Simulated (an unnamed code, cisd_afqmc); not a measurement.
System: AsH, charge 0, triplet. AsH (SMILES [AsH], triplet).
B3LYP-D3(BJ)/def2-TZVP minimum from the unnamed code:
```
As
H 1 1.5355
```
Charge 0, spin multiplicity 3.

Atomisation energy term by term, kcal/mol (programs: unnamed code, cisd_afqmc). Radicals and triplets start from unrestricted determinants; spin-orbit coupling is neglected. Cores are frozen in correlated methods (noble-gas shells, and filled d and f shells in the p block). No relativity. AFQMC is phaseless with a CISD trial state; ± is one standard error, without the phaseless bias. Outlying blocks are dropped, and bars are widened where a walk drifts. Over all cases where full CI ran beside it in this data, AFQMC minus full CI had a median of +0.1 mEh and passed +0.4 mEh in a tenth of the cases. CBS(X,Y): correlation extrapolated as X^-3, Hartree-Fock from the larger set (Q,5: extrapolated as (X+1)exp(-9√X)). A bracket is a step between two methods taken in the basis named. For partners of very few electrons the exact lower level stands in for a higher one.

| term | basis | kcal/mol |
|---|---|---|
| Hartree-Fock | CBS(cc-pVQZ,cc-pV5Z) | 44.19 |
| CCSD correlation | CBS(cc-pVQZ,cc-pV5Z) | 21.60 |
| (T) | CBS(cc-pVQZ,cc-pV5Z) | 0.58 |
| CCSDT(Q) - CCSD(T) | cc-pV5Z | 0.12 |
| CCSDTQ - CCSDT(Q) | cc-pVTZ | 0.00 |
| minus zero-point energy | B3LYP-D3(BJ)/def2-TZVP, harmonic | -3.06 |
| sum: D0 |  | 63.4 |

The step beyond CCSD(T) by other levels: CCSDTQ in cc-pVDZ 0.14; AFQMC/CISD in cc-pVDZ 0.18 ± 0.05; CCSDT(Q) in cc-pVDZ 0.14; CCSDTQ in cc-pVTZ 0.10; CCSDT(Q) in cc-pVTZ 0.10; CCSDT(Q) in cc-pVQZ 0.11 kcal/mol.
